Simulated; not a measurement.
## Nudged elastic band run: BBrCl₂H₂

The input (input.yaml):

```yaml
crystal:
  periodic: [false, false, false]
  atoms:
    - { symbol: B, position_ang: [0.990429, -0.514307, 0.232727] }
    - { symbol: Br, position_ang: [1.770843, 1.150539, -0.306864] }
    - { symbol: Cl, position_ang: [0.726011, -1.781474, -0.947232] }
    - { symbol: Cl, position_ang: [0.543223, -0.770614, 1.906808] }
    - { symbol: H, position_ang: [-1.795418, 1.252315, -0.555809] }
    - { symbol: H, position_ang: [-2.235087, 0.663443, -0.329629] }
basis:
  gaussian: { orbitals: def2-SVP }
hamiltonian:
  xc: pbe
neb:
  order_check: false
  images: 7
  f_tol: 0.05
  max_iterations: 60
  final_atoms:
    - { symbol: B, position_ang: [-0.18467521, -1.03857655, 0.35789888] }
    - { symbol: Br, position_ang: [0.88310741, 2.30884236, -0.76949721] }
    - { symbol: Cl, position_ang: [0.60492266, -1.99570571, -0.87381504] }
    - { symbol: Cl, position_ang: [0.44443148, -0.98034855, 1.98808824] }
    - { symbol: H, position_ang: [-0.54345305, 2.14972553, -0.79245596] }
    - { symbol: H, position_ang: [-1.20433228, -0.44403508, 0.08978208] }
  initial_path:
    images:
      - { positions_ang: [[0.990429, -0.514307, 0.232727], [1.770843, 1.150539, -0.306864], [0.726011, -1.781474, -0.947232], [0.543223, -0.770614, 1.906808], [-1.795418, 1.252315, -0.555809], [-2.235087, 0.663443, -0.329629]] }
      - { positions_ang: [[0.78191167, -0.50653586, 0.21926569], [1.60576937, 1.26145422, -0.35465337], [0.65334369, -1.75834459, -0.96138563], [0.47592524, -0.74620523, 1.8993486], [-1.54914164, 1.20383773, -0.52136027], [-1.96780732, 0.54569572, -0.28121402]] }
      - { positions_ang: [[0.57339433, -0.49876471, 0.20580439], [1.44069573, 1.37236945, -0.40244274], [0.58067638, -1.73521517, -0.97553926], [0.40862748, -0.72179647, 1.89188919], [-1.30286529, 1.15536047, -0.48691154], [-1.70052763, 0.42794844, -0.23279904]] }
      - { positions_ang: [[0.364877, -0.49099357, 0.19234308], [1.2756221, 1.48328467, -0.45023212], [0.50800907, -1.71208576, -0.98969289], [0.34132971, -0.6973877, 1.88442979], [-1.05658893, 1.1068832, -0.45246281], [-1.43324795, 0.31020115, -0.18438406]] }
      - { positions_ang: [[0.15635966, -0.48322242, 0.17888178], [1.11054846, 1.59419989, -0.49802149], [0.43534176, -1.68895635, -1.00384652], [0.27403195, -0.67297893, 1.87697038], [-0.81031257, 1.05840594, -0.41801408], [-1.16596826, 0.19245387, -0.13596908]] }
      - { positions_ang: [[0.07110094, -0.62206095, 0.22363605], [1.0536882, 1.77286051, -0.56589042], [0.47773699, -1.76564369, -0.97133865], [0.31663183, -0.74982134, 1.90474985], [-0.74359769, 1.33123584, -0.51162455], [-1.17555927, 0.03333164, -0.07953129]] }
      - { positions_ang: [[-0.01415778, -0.76089949, 0.26839033], [0.99682793, 1.95152113, -0.63375935], [0.52013221, -1.84233103, -0.93883078], [0.35923171, -0.82666374, 1.93252931], [-0.67688281, 1.60406573, -0.60523502], [-1.18515027, -0.1257906, -0.0230935]] }
      - { positions_ang: [[-0.0994165, -0.89973802, 0.31314461], [0.93996767, 2.13018174, -0.70162828], [0.56252744, -1.91901837, -0.90632291], [0.4018316, -0.90350614, 1.96030878], [-0.61016793, 1.87689563, -0.69884549], [-1.19474128, -0.28491284, 0.03334429]] }
      - { positions_ang: [[-0.18467521, -1.03857655, 0.35789888], [0.88310741, 2.30884236, -0.76949721], [0.60492266, -1.99570571, -0.87381504], [0.44443148, -0.98034855, 1.98808824], [-0.54345305, 2.14972553, -0.79245596], [-1.20433228, -0.44403508, 0.08978208]] }
```

Run as:

```bash
$ dft run input.yaml --threads 2 --pin off --max-ram 3072MiB --backend cpu --events-out ev --progress --plain --runs-dir out
```

Output, in part (warnings, iteration lines, the closing report on the highest movable image, with atoms numbered from 0):

```
NEB end point (image 0): max|allowed force component| = 1.751e-2 eV/Å (the criterion of neb.relax_end_points is 1.000e-2)
NEB end point (image 8): max|allowed force component| = 2.992e-2 eV/Å (the criterion of neb.relax_end_points is 1.000e-2)
NEB iter   1: max|band force component| = 3.055e0 eV/Å  barrier→ = 2.0319 eV  barrier← = 1.5480 eV  Δτ_max = 0.2000 Å  (226 SCF iters)
NEB iter   2: max|band force component| = 1.776e0 eV/Å  barrier→ = 1.2251 eV  barrier← = 0.7412 eV  Δτ_max = 0.2000 Å  (210 SCF iters)
NEB iter   3: max|band force component| = 6.277e0 eV/Å  barrier→ = 1.1494 eV  barrier← = 0.6655 eV  Δτ_max = 0.1022 Å  (205 SCF iters)
NEB iter   4: max|band force component| = 1.668e0 eV/Å  barrier→ = 1.0964 eV  barrier← = 0.6125 eV  Δτ_max = 0.2000 Å  (203 SCF iters)
NEB iter   5: max|band force component| = 6.402e-1 eV/Å  barrier→ = 1.0165 eV  barrier← = 0.5325 eV  Δτ_max = 0.1922 Å  (203 SCF iters)
NEB iter   6: max|band force component| = 5.193e0 eV/Å  barrier→ = 1.4446 eV  barrier← = 0.9607 eV  Δτ_max = 0.1044 Å  (197 SCF iters)
NEB iter   7: max|band force component| = 2.128e0 eV/Å  barrier→ = 1.0024 eV  barrier← = 0.5185 eV  Δτ_max = 0.1701 Å  (190 SCF iters)
NEB iter   8: max|band force component| = 1.760e1 eV/Å  barrier→ = 3.4509 eV  barrier← = 2.9670 eV  Δτ_max = 0.0897 Å  (192 SCF iters)
NEB iter   9: max|band force component| = 5.408e0 eV/Å  barrier→ = 1.0314 eV  barrier← = 0.5474 eV  Δτ_max = 0.1713 Å  (188 SCF iters)
NEB iter  10: max|band force component| = 2.335e0 eV/Å  barrier→ = 1.0166 eV  barrier← = 0.5326 eV  Δτ_max = 0.1786 Å  (189 SCF iters)
NEB iter  11: max|band force component| = 1.488e0 eV/Å  barrier→ = 1.0238 eV  barrier← = 0.5399 eV  Δτ_max = 0.1718 Å  (205 SCF iters)
NEB iter  12: max|band force component| = 1.899e0 eV/Å  barrier→ = 1.0380 eV  barrier← = 0.5540 eV  Δτ_max = 0.0887 Å  (211 SCF iters)
NEB iter  13: max|band force component| = 2.024e0 eV/Å  barrier→ = 1.0061 eV  barrier← = 0.5222 eV  Δτ_max = 0.0450 Å  (184 SCF iters)
NEB iter  14: max|band force component| = 4.642e-1 eV/Å  barrier→ = 1.0202 eV  barrier← = 0.5363 eV  CI = image 4  Δτ_max = 0.0433 Å  (185 SCF iters)
NEB iter  15: max|band force component| = 3.926e-1 eV/Å  barrier→ = 1.0657 eV  barrier← = 0.5817 eV  CI = image 4  Δτ_max = 0.0305 Å  (182 SCF iters)
NEB iter  16: max|band force component| = 3.786e-1 eV/Å  barrier→ = 1.0933 eV  barrier← = 0.6093 eV  CI = image 4  Δτ_max = 0.0244 Å  (183 SCF iters)
NEB iter  17: max|band force component| = 4.276e-1 eV/Å  barrier→ = 1.1160 eV  barrier← = 0.6321 eV  CI = image 4  Δτ_max = 0.0333 Å  (184 SCF iters)
NEB iter  18: max|band force component| = 4.811e-1 eV/Å  barrier→ = 1.1329 eV  barrier← = 0.6489 eV  CI = image 4  Δτ_max = 0.0881 Å  (183 SCF iters)
NEB iter  19: max|band force component| = 4.849e-1 eV/Å  barrier→ = 1.1417 eV  barrier← = 0.6577 eV  CI = image 4  Δτ_max = 0.0894 Å  (178 SCF iters)
NEB iter  20: max|band force component| = 1.469e0 eV/Å  barrier→ = 1.1431 eV  barrier← = 0.6591 eV  CI = image 4  Δτ_max = 0.0447 Å  (187 SCF iters)
NEB iter  21: max|band force component| = 3.782e-1 eV/Å  barrier→ = 1.1405 eV  barrier← = 0.6565 eV  CI = image 4  Δτ_max = 0.0462 Å  (183 SCF iters)
NEB iter  22: max|band force component| = 2.031e-1 eV/Å  barrier→ = 1.1338 eV  barrier← = 0.6498 eV  CI = image 4  Δτ_max = 0.0871 Å  (175 SCF iters)
NEB iter  23: max|band force component| = 4.226e-1 eV/Å  barrier→ = 1.1329 eV  barrier← = 0.6490 eV  CI = image 4  Δτ_max = 0.0446 Å  (191 SCF iters)
NEB iter  24: max|band force component| = 7.363e-2 eV/Å  barrier→ = 1.1329 eV  barrier← = 0.6489 eV  CI = image 4  Δτ_max = 0.0890 Å  (188 SCF iters)
NEB iter  25: max|band force component| = 1.615e-1 eV/Å  barrier→ = 1.1328 eV  barrier← = 0.6488 eV  CI = image 4  Δτ_max = 0.0441 Å  (162 SCF iters)
NEB iter  26: max|band force component| = 4.563e-2 eV/Å  barrier→ = 1.1327 eV  barrier← = 0.6488 eV  CI = image 4  Δτ_max = 0.0000 Å  (327 SCF iters)
Total energy: -95762.98818634 eV, -3519.2249053632 hartree
Atom 0 at     0.020384    -0.368380     0.130961 Å, force     0.003587    -0.006589     0.002793 eV/Å
Atom 1 at     1.043518     1.595973    -0.503382 Å, force     0.009982     0.006771    -0.001823 eV/Å
Atom 2 at     0.399718    -1.638090    -1.045477 Å, force    -0.002822     0.004694     0.003017 eV/Å
Atom 3 at     0.234457    -0.609444     1.873423 Å, force    -0.002266     0.001687    -0.005716 eV/Å
Atom 4 at    -0.519796     0.915590    -0.352106 Å, force    -0.010399    -0.008569     0.002475 eV/Å
Atom 5 at    -1.178279     0.104255    -0.103418 Å, force     0.001919     0.002007    -0.000746 eV/Å
Dipole moment:    -0.261856     0.141885    -0.064838 e Å
```

It converged. A vibrational analysis at the climbing image gives one clearly imaginary mode, 543i cm⁻¹: a first-order saddle point. The orbitals stay closed-shell, which can raise the energy where a bond breaks towards radicals; this wasn't checked here.

Final band (atoms are numbered from 1 in the order of the input):

```csv
image,path coordinate (Å),energy (kJ/mol),B1–Br2 (Å),H5–H6 (Å),B1–H6 (Å)
0,0.00,0.0,1.92,0.77,3.48
1,0.62,2.2,1.92,0.77,2.93
2,1.23,17.4,1.93,0.77,2.40
3,1.85,63.2,2.00,0.80,1.77
4,2.47,109.3,2.30,1.07,1.31
5,2.99,74.1,2.79,1.48,1.23
6,3.50,51.9,3.30,1.85,1.22
7,4.02,47.7,3.64,2.29,1.21
8,4.54,46.7,3.69,2.82,1.21
```

The run took 4.1 min on 2 threads of Arm Neoverse V1, on a shared host, peak memory 0.13 GiB.
